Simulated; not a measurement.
Calculation: frozen-core CCSD(T)/cc-pVTZ // B3LYP-D3(BJ)/def2-TZVP. The geometry is that of the parent before the electron was removed.

Input:
```yaml
crystal:
  periodic: [false, false, false]
  atoms:
    - { symbol: B, position_ang: [0.687251, -0.010199, -0.220683] }
    - { symbol: B, position_ang: [2.328211, 0.00939, -0.760742] }
    - { symbol: C, position_ang: [-0.631494, -0.00345, 0.206529] }
    - { symbol: H, position_ang: [-1.23481, 0.899759, 0.228006] }
    - { symbol: H, position_ang: [-1.14916, -0.8955, 0.546891] }
basis:
  gaussian: { orbitals: cc-pVTZ }
correlation:
  method: ccsd_t
total_charge: 1
magnetization:
  spin_polarized: true
  initial_magnetization: 1
```

Output:

```
WARN dft: RAYON_NUM_THREADS=2 ignored (pool sized by the plan → 2); use --threads N
Functional definition: HF
684 factors; integrals over basis functions are off by at most 1.2e-3 eV
mean field evaluation 1: about -2383.3421 eV, gradient 3.8e1 eV
mean field evaluation 2: about -2383.3421 eV, gradient 3.8e1 eV
mean field evaluation 4: about -2392.5842 eV, gradient 5.2e0 eV
mean field evaluation 8: about -2393.1750 eV, gradient 8.9e-1 eV
mean field evaluation 16: about -2393.6306 eV, gradient 1.1e-2 eV
mean field evaluation 32: about -2392.4285 eV, gradient 2.9e-1 eV
mean field evaluation 64: about -2393.1564 eV, gradient 8.5e-1 eV
mean field evaluation 96: about -2393.2021 eV, gradient 1.6e-1 eV
mean field evaluation 128: about -2393.5004 eV, gradient 2.5e-4 eV
mean field evaluation 160: about -2389.2646 eV, gradient 6.4e0 eV
mean field evaluation 192: about -2393.4860 eV, gradient 5.4e-1 eV
mean field evaluation 224: about -2392.1967 eV, gradient 3.4e0 eV
mean field evaluation 256: about -2392.4222 eV, gradient 3.9e-3 eV
mean field evaluation 288: about -2393.4946 eV, gradient 3.0e-1 eV
mean field evaluation 320: about -2386.7363 eV, gradient 9.1e0 eV
mean field evaluation 352: about -2392.1538 eV, gradient 1.0e0 eV
mean field evaluation 384: about -2393.2045 eV, gradient 1.0e-3 eV
mean field evaluation 416: about -2391.0914 eV, gradient 5.5e-2 eV
mean field evaluation 448: about -2392.4165 eV, gradient 4.7e-1 eV
mean field evaluation 480: about -2391.9805 eV, gradient 9.6e0 eV
mean field evaluation 512: about -2392.8576 eV, gradient 7.2e-3 eV
mean field evaluation 544: about -2393.6305 eV, gradient 2.8e-2 eV
mean field evaluation 576: about -2393.2045 eV, gradient 6.7e-3 eV
mean field evaluation 608: about -2388.7700 eV, gradient 8.1e0 eV
mean field evaluation 640: about -2389.7444 eV, gradient 1.2e1 eV
mean field evaluation 672: about -2387.7872 eV, gradient 1.9e0 eV
mean field evaluation 704: about -2386.0623 eV, gradient 6.4e-1 eV
mean field evaluation 736: about -2388.5060 eV, gradient 1.5e1 eV
mean field evaluation 768: about -2386.5060 eV, gradient 8.6e-3 eV
mean field evaluation 800: about -2391.0912 eV, gradient 7.6e-4 eV
mean field evaluation 832: about -2393.4335 eV, gradient 1.3e0 eV
mean field evaluation 864: about -2392.8599 eV, gradient 1.2e-3 eV
mean field evaluation 896: about -2392.4219 eV, gradient 5.5e-2 eV
mean field evaluation 928: about -2392.1733 eV, gradient 2.7e-2 eV
mean field evaluation 960: about -2388.5040 eV, gradient 1.6e0 eV
mean field evaluation 992: about -2390.2353 eV, gradient 2.7e0 eV
mean field evaluation 1024: about -2390.0079 eV, gradient 9.3e-2 eV
mean field evaluation 1056: about -2390.5649 eV, gradient 5.2e-3 eV
mean field evaluation 1088: about -2390.6486 eV, gradient 7.4e-4 eV
mean field -2393.63062536 eV, -87.9643030208 hartree, gradient 1.1e-6 eV, S^2 1.483674; 21 other end points of the search recorded, 0 dependent functions left out
determinant -2393.63062536 eV, -87.9643030208 hartree, with singles and doubles -2401.54571553 eV, -88.2551772197 hartree
determinant -2393.50043726 eV, -87.9595186963 hartree, with singles and doubles -2400.92142706 eV, -88.2322350416 hartree
determinant -2393.21056445 eV, -87.9488660671 hartree, with singles and doubles -2400.83620307 eV, -88.2291031176 hartree
determinant -2393.20445756 eV, -87.9486416430 hartree, with singles and doubles -2401.49122045 eV, -88.2531745622 hartree
determinant -2392.85986271 eV, -87.9359780157 hartree, with singles and doubles -2400.58815207 eV, -88.2199874113 hartree
determinant -2392.85756400 eV, -87.9358935398 hartree, with singles and doubles -2400.57779956 eV, -88.2196069636 hartree
determinant -2392.42220875 eV, -87.9198945297 hartree, with singles and doubles -2400.79427980 eV, -88.2275624659 hartree
determinant -2392.17338993 eV, -87.9107506064 hartree, with singles and doubles -2399.90388847 eV, -88.1948411881 hartree
determinant -2391.09118016 eV, -87.8709801311 hartree, with singles and doubles -2399.19976044 eV, -88.1689649602 hartree
determinant -2390.64863569 eV, -87.8547169218 hartree, with singles and doubles -2399.31519658 eV, -88.1732071601 hartree
determinant -2390.56485505 eV, -87.8516380400 hartree, with singles and doubles -2399.30779863 eV, -88.1729352903 hartree
determinant -2393.63062536 eV, -87.9643030208 hartree, with singles and doubles -2401.48561925 eV, -88.2529687220 hartree
determinant -2393.20445756 eV, -87.9486416430 hartree, with singles and doubles -2401.41678406 eV, -88.2504390755 hartree
determinant -2393.06913288 eV, -87.9436685530 hartree, with singles and doubles -2401.61359571 eV, -88.2576717702 hartree
3 core orbitals not correlated
reference -2393.63062536 eV, -87.9643030208 hartree; 6, 5 occupied and 109, 110 virtual orbitals, 684 factors
second order -6.63468086 eV of doubles, -0.00000000 eV of singles
cycle   1  -7.85499358 eV  change    3.1e-7 eV  update   2.6e-6
perturbative correction -0.41006075 eV, -0.0150694546 hartree
Total energy: -2401.89567969 eV, -88.2680381651 hartree
```

The unrestricted Hartree–Fock reference of this CH2B2 doublet cation is badly spin-contaminated (S² = 1.48, far above the value for a pure doublet), and the T1 diagnostic is large, 0.077. Another determinant, higher at the mean-field level (-87.9437 hartree), gives a lower energy with singles and doubles (-88.2577 hartree) than the reference used (-88.2530 hartree). The CCSD(T) total therefore belongs to this one reference: it is not a reliable energy for the cation, and may not be that of its lowest state.

Cost: around 80 core-seconds (rough).
